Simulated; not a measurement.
Breaking the Ga1–H2 bond in GaH4N (SMILES [NH2][GaH2]) (multiplicity 1 held, fragments rigid). Energies count from the point at 1.562 Å.
Geometry at that point (charge 0, multiplicity 1):
```xyz
6

Ga     0.007    -0.175    -0.342
H     -1.292    -0.077    -1.204
H      1.332    -0.909    -0.722
N     -0.027     0.656     1.281
H     -0.820     1.161     1.639
H      0.746     0.664     1.926
```

```tsv
level	energy at R = 4.997 Å (kcal/mol)	cost
R-HF/cc-pVDZ	156.72	-
U-HF/cc-pVDZ	65.75	-
R-MP2/cc-pVDZ	114.05	-
R-SCS-MP2/cc-pVDZ	106.48	-
U-SCS-MP2/cc-pVDZ	81.22	-
R-CCSD/cc-pVDZ	89.27	-
R-CCSD(T)/cc-pVDZ	74.43	-
U-CCSD(T)/cc-pVDZ	81.91	-
R-CCSDT/cc-pVDZ	82.49	-
CASSCF(2,2)/cc-pVDZ	75.25	-
SC-NEVPT2 on CASSCF(2,2)/cc-pVDZ	78.91	×1
FIC-NEVPT4(SD) on CASSCF(2,2)/cc-pVDZ	81.78	×1
FIC-MRCISD on CASSCF(2,2)/cc-pVDZ	81.61	-
FIC-MRCISD+Q on CASSCF(2,2)/cc-pVDZ	82.34	×1
```

The rows run from 65.75 (U-HF/cc-pVDZ) to 156.72 kcal/mol (R-HF/cc-pVDZ). In cc-pVDZ the value moves R-HF 156.72, R-MP2 114.05, R-CCSD 89.27, R-CCSD(T) 74.43, a shift of -82.28 from R-HF to R-CCSD(T). At this distance the closed-shell reference breaks down, so R-CCSD ends too high and R-CCSD(T) falls too low (R-CCSDT gives 82.49 and FIC-MRCISD+Q 82.34): both are failures of the method, not the bond's true energy.

Restricted levels (R-, RO-) in cc, def2 and unpolarised 6-31G sets keep to the state of the molecule at rest. Unrestricted levels (U-) break spin symmetry where that is lower. Active spaces are followed from a long bond inwards. Curves can end on different states.

Cores are frozen in the correlated methods. Filled d and f shells under p-block atoms count as core.

Doubts at one or more of the structures used: a restricted determinant that unrestricted orbitals would lower (R-HF/cc-pVDZ, R-MP2/cc-pVDZ, R-SCS-MP2/cc-pVDZ, R-CCSD/cc-pVDZ, R-CCSD(T)/cc-pVDZ, R-CCSDT/cc-pVDZ); a spin-contaminated determinant (U-HF/cc-pVDZ, U-SCS-MP2/cc-pVDZ, U-CCSD(T)/cc-pVDZ); other coupled-cluster roots lie near (R-CCSD/cc-pVDZ, R-CCSD(T)/cc-pVDZ, R-CCSDT/cc-pVDZ); T1 above 0.05 (R-CCSD/cc-pVDZ, R-CCSD(T)/cc-pVDZ, R-CCSDT/cc-pVDZ).

The values were computed with an electronic-structure code (Gaussian basis) for Hartree–Fock, density functionals and correlated methods. Values without a source in brackets are computed.

Costs are rough ratios of core time to FIC-NEVPT4(SD) on CASSCF(2,2)/cc-pVDZ (about 2.8 s over the structures, on one shared machine); a dash marks a level with no comparable run of its own.

The program is an electronic-structure code.
